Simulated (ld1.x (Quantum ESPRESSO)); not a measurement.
## Pseudopotential generation for F (Z = 9): RRKJ, PBE, scalar-relativistic.

ld1.x (Quantum ESPRESSO) 7.5 input, shortened:

```
&input
   title='F', zed=9., rel=1, dft='PBE', iswitch=3,
   config='[He] 2s2 2p5'
 /
 &inputp
   pseudotype=2, tm=.false., lloc=-1, rcloc=1.45,
   nlcc=.false.
 /
2
2S  1  0   2.00   0.00  0.80  0.80  0.0
2P  2  1   5.00   0.00  1.65  1.65  0.0
 &test
   configts(1)='2s2 2p5'
 /
```

All-electron outer shells of the reference configuration (PBE, scalar-relativistic, ld1.x):

```
shell  level (eV)  outermost node (bohr)  outermost maximum (bohr)
   1s     -663.37                      –                      0.11
   2s      -29.90                   0.24                      0.76
   2p      -11.11                      –                      0.71
```

Task: Does the generator finish with these settings?

Result: Yes, a potential is produced and its reference levels are reproduced.

Task: Estimate the cutoffs (Ry, on a coarse ladder) from which the occupation-weighted sum of valence levels, in a spherical-Bessel basis at the reference potential, stays within 10 and 1 mRy of its value at 400 Ry.

Result: 140 Ry and 160 Ry.

Task: What does a ghost test show?

Result: No extra level below or beside the all-electron valence levels (s, p, d, f tested).

Task: Which valence shell sets the plane-wave cutoff?

Result: 2s: its level needs 160 Ry to come within 1 mRy, against 50 Ry for 2p.

Task: Tests: 2s2 2p4; 2s2 2p3; 2s2 2p2; 2s2 2p1; 2s2 2p5.3; 2s1 2p6; 2s1 2p5. Which has the largest error in its energy relative to the reference configuration, and how large is it?

Result: 2s2 2p1, with +6121 meV (all-electron minus pseudo) on +204.21 eV.

Time and hardware: the calculation behind this took 0.96 s on one thread (processor not recorded).
